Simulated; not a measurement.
A set of 12 reactions (ligand exchange), with CCSD(T)/CBS values in kJ/mol:

```tsv
reaction	ΔE
`B[SiH](O)F` + HI → `O[SiH](F)I` + BH₃	-117.8
`B[SiH](O)F` + `CC(N)=O` → `BNC(C)=O` + `O[SiH2]F`	-151.4
`CB(O)[SiH3]` + `O[Si]Br` → `[SiH3]O[Si]Br` + `CBO`	-122.4
`C[NH][GeH]([OH])[Cl]` + HCl → `C[NH][GeH]([Cl])[Cl]` + H₂O	-39.7
`NB(N)Cl` + HBr → `NB(Cl)Br` + NH₃	15.3
`CN[SiH2]O` + `[AsH3]` → `O[SiH2][AsH2]` + CH₃NH₂	40.7
`C[SiH](O)[Si](O)(F)F` + NH₃ → `N[Si](O)(F)F` + `C[SiH2]O`	-86.1
`[OH][In]([F])[F]` + HCl → `[F][In]([F])[Cl]` + H₂O	-83.9
`[BH2][Al]([CH3])[CH2]C` + `O[SiH](O)F` → `BO[SiH](O)F` + `C[CH2][AlH][CH3]`	-162.0
`CB(O)[SiH3]` + `O[SiH3]` → `OB([SiH3])O[SiH3]` + CH₄	-137.7
`F[Si](F)(Cl)Br` + HBr → `F[Si](F)(Br)Br` + HCl	5.9
`CO[SiH](Cl)O[SiH3]` + CH₃OH → `CO[SiH](Cl)OC` + `O[SiH3]`	22.0
```

Isolated molecules relaxed with PBE0-D4/def2-TZVP; ΔE leaves out vibrations. CCSD(T)/CBS is the MP2 limit (def2-TZVPP, def2-QZVPP) plus CCSD(T) − MP2 in def2-TZVPP, frozen cores. This one scheme is used for every species. Functionals use def2-TZVPP. B3LYP here is the variant with VWN-RPA as its local correlation; programs differ in this. def2 core potentials past Kr. For As, Br, Ge, I, In outer-core shells are correlated without core-valence functions, which leaves a few kJ/mol of doubt a bond. Scalar relativity is left out up to krypton. One conformer a species, not always the lowest.

Q: Give the mean, mean absolute and largest difference (level minus CCSD(T)/CBS, kJ/mol) for: r2SCAN-D4, PBE0-D4, B3LYP-D4, ωB97M-V, B2PLYP, r2SCAN, PBE0, HF/def2-TZVPP, MP2/def2-TZVPP, SCS-MP2/def2-TZVPP, CCSD/def2-TZVPP, MP2/def2-QZVPP, HF/CBS(def2), CCSD/CBS(def2). (An estimate is asked.)

A: The calculation gave: 
```tsv
level	mean	mean absolute	largest
r2SCAN-D4	1.3	2.6	8.6
PBE0-D4	3.2	6.1	17.0
B3LYP-D4	1.1	3.4	8.8
ωB97M-V	0.0	2.3	-6.1
B2PLYP	0.1	3.2	-7.6
r2SCAN	1.3	2.6	8.8
PBE0	3.6	6.6	18.3
HF/def2-TZVPP	-4.9	10.7	-25.0
MP2/def2-TZVPP	-3.1	4.4	-7.7
SCS-MP2/def2-TZVPP	-2.0	4.6	-10.6
CCSD/def2-TZVPP	1.2	3.2	9.0
MP2/def2-QZVPP	-4.0	4.4	-12.7
HF/CBS(def2)	-5.2	11.7	-27.8
CCSD/CBS(def2)	-0.2	1.5	-3.7
```

The largest T1 diagnostic in the set is 0.018, for `[OH][In]([F])[F]` (customary mark 0.02).

CCSD(T)/CBS is a level of theory with its own doubt, and the functionals carry their triple-zeta basis error, so these figures describe this set and don't rank the functionals.

Wall-clock times of runs on species here (2 to 15 atoms): PBE0-D4/def2-TZVPP single point (40 runs), 0.2 to 14 s each on 2 to 4 threads, plus one NVIDIA H100 GPU for 3 of the runs; B97M-V/def2-TZVPP single point (33 runs), 0.55 to 22 s each on 2 to 4 threads; MP2/def2-QZVPP single point (29 runs), 4.3 to 49 s each on 2 to 4 threads, plus one NVIDIA H100 GPU for 4 of the runs; PBE0-D4/def2-TZVP vibrational analysis (33 runs), 0.8 s to 6 min each on 2 to 4 threads. They ran on various AMD EPYC, Arm Neoverse and Intel Xeon processors (where recorded). Some hosts and some GPUs were shared, and the program was a development build.
